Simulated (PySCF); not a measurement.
**Dipole response of U(50+) (uranium, charge +50)**

[Kr] 4d6, high-spin 5D determinant. All numbers are calculated (PySCF 2.14, scalar relativity by spin-free X2C-1e, in an even-tempered Gaussian basis (18 s from 6.6 bohr⁻², ratio 2.5; 14 p from 8.6 bohr⁻², ratio 2.5; 8 d from 8.6 bohr⁻², ratio 2.5; 4 f from 39 bohr⁻², ratio 2.7; 3 g from 58 bohr⁻², ratio 2.7)). Coupled (time-dependent) response in atomic units; α is the mean over directions.

```csv
method,mean α (bohr³),"α xx, yy, zz",C₆ (like pair),S(−4)
UHF,0.01124,"0.01061, 0.01061, 0.01250",0.002191,3.781e-05
```

S(−4) is the Cauchy moment in α(ω) = α(0) + S(−4) ω² + …

Spin-orbit coupling is absent.

α(iu) at UHF:

```tsv
u (hartree)	α(iu) (bohr³)
0	0.01124
2.00	0.01110
4.00	0.01068
8.00	0.009385
12.0	0.007972
16.0	0.006749
20.0	0.005770
30.0	0.004134
40.0	0.003180
60.0	0.002150
100	0.001276
```

A single London oscillator, α(iu) = α/(1 + u²/ω²), gives C₆ = (3/4) ω α². Matching the computed C₆ needs ω = 4 × 0.002191 / (3 × 0.01124²) = 23.1 hartree.

For an ion, C₆ is the dispersion term alone; charge-induced terms of lower order in 1/R come first.

The components differ because the open shell of this determinant is not spherical; for a pure term their mean is the scalar polarisability.

Spin-orbit coupling is strong in this species (close to jj coupling), so the high-spin LS determinant is a model state, not a physical level.
